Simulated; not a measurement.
The numbers below are computed, except where a source is named.
Ionisation ladder of palladium, from Pd to Pd21+. Each ion is in the ground configuration listed by NIST, and IE = E(next ion) - E(this ion). Level of theory: scalar-relativistic Kohn-Sham, r2SCAN, spin-polarised, spherical densities, finite nucleus; open shells are filled with parallel spins first (spin-orbit coupling, left out, can overturn this in heavy ions); meta-GGA in the generalised Kohn-Sham scheme; Fermi nuclear charge, rms radius 4.5318 fm (a radial shooting solver on a logarithmic mesh with Libxc functionals).

| species | configuration | E (hartree) | IE, Delta-SCF (eV) | -e(HOMO) (eV) | HOMO | <r> HOMO (bohr) | IE, NIST (eV) | kind | error (eV) |
|---|---|---|---|---|---|---|---|---|---|
| Pd | [Kr] 4d10 | -5046.49859 | 8.926 | 4.022 | 4d | 1.58 | 8.337 | exp. | +0.590 |
| Pd+ | [Kr] 4d9 | -5046.17055 | 20.181 | 14.233 | 4d down | 1.46 | 19.4 | semi-emp. | +0.751 |
| Pd2+ | [Kr] 4d8 | -5045.42891 | 33.075 | 26.400 | 4d down | 1.37 | 32.930 | semi-emp. | +0.145 |
| Pd3+ | [Kr] 4d7 | -5044.21342 | 47.183 | 39.958 | 4d down | 1.31 | 46 | theory | +1.183 |
| Pd4+ | [Kr] 4d6 | -5042.47949 | 62.172 | 54.570 | 4d down | 1.25 | 61 | theory | +1.172 |
| Pd5+ | [Kr] 4d5 | -5040.19472 | 85.270 | 76.632 | 4d up | 1.19 | 84 | theory | +1.170 |
| Pd6+ | [Kr] 4d4 | -5037.06109 | 103.10 | 94.071 | 4d up | 1.16 | 101 | theory | +2.1 |
| Pd7+ | [Kr] 4d3 | -5033.27240 | 121.64 | 112.27 | 4d up | 1.12 | 120 | theory | +1.6 |
| Pd8+ | [Kr] 4d2 | -5028.80229 | 140.81 | 131.15 | 4d up | 1.09 | 141 | theory | -0.2 |
| Pd9+ | [Kr] 4d1 | -5023.62778 | 160.48 | 150.60 | 4d up | 1.06 | 160 | theory | +0.6 |
| Pd10+ | [Kr] | -5017.73010 | 241.01 | 229.84 | 4p | 0.935 | 238.6 | semi-emp. | +2.4 |
| Pd11+ | [Ar] 3d10 4s2 4p5 | -5008.87329 | 263.46 | 252.32 | 4p down | 0.922 | 260 | theory | +3.5 |
| Pd12+ | [Ar] 3d10 4s2 4p4 | -4999.19128 | 285.55 | 274.68 | 4p down | 0.908 | 286 | theory | -0.4 |
| Pd13+ | [Ar] 3d10 4s2 4p3 | -4988.69739 | 317.67 | 305.70 | 4p up | 0.893 | 311 | theory | +6.7 |
| Pd14+ | [Ar] 3d10 4s2 4p2 | -4977.02317 | 341.73 | 329.82 | 4p up | 0.881 | 342 | theory | -0.3 |
| Pd15+ | [Ar] 3d10 4s2 4p1 | -4964.46472 | 365.34 | 353.74 | 4p up | 0.869 | 369.1 | semi-emp. | -3.8 |
| Pd16+ | [Ar] 3d10 4s2 | -4951.03868 | 429.56 | 418.99 | 4s | 0.826 | 427 | theory | +2.6 |
| Pd17+ | [Ar] 3d10 4s1 | -4935.25278 | 458.48 | 447.78 | 4s up | 0.816 | 457.5 | semi-emp. | +1.0 |
| Pd18+ | [Ar] 3d10 | -4918.40380 | 814.91 | 785.40 | 3d | 0.347 | 810 | theory | +4.9 |
| Pd19+ | [Ar] 3d9 | -4888.45647 | 875.21 | 845.08 | 3d down | 0.342 | 869 | theory | +6.2 |
| Pd20+ | [Ar] 3d8 | -4856.29320 | 936.70 | 906.01 | 3d down | 0.337 | 933 | theory | +3.7 |
| Pd21+ | [Ar] 3d7 | -4821.87025 | 999.27 | 968.07 | 3d down | 0.332 | 1000 | theory | -0.7 |

Reference values: NIST Atomic Spectra Database (exp. = measured, semi-emp. = semi-empirical, theory = theoretical value adopted there). Errors are taken from the NIST values before rounding. The ionisation energy per charge of the ion left behind rises most, in proportion, at Pd18+ ([Ar] 3d10), from 25.471 to 42.890 eV. Against the entries that are not theoretical the mean signed error is +1.9 % and the largest +7.1 %. Open shells are spherical and high-spin; term and fine-structure splittings are not resolved.

Timing: 23 timed runs behind this needed 0.13 to 0.2 s of wall time each (median 0.17 s), on one thread (processor not recorded).
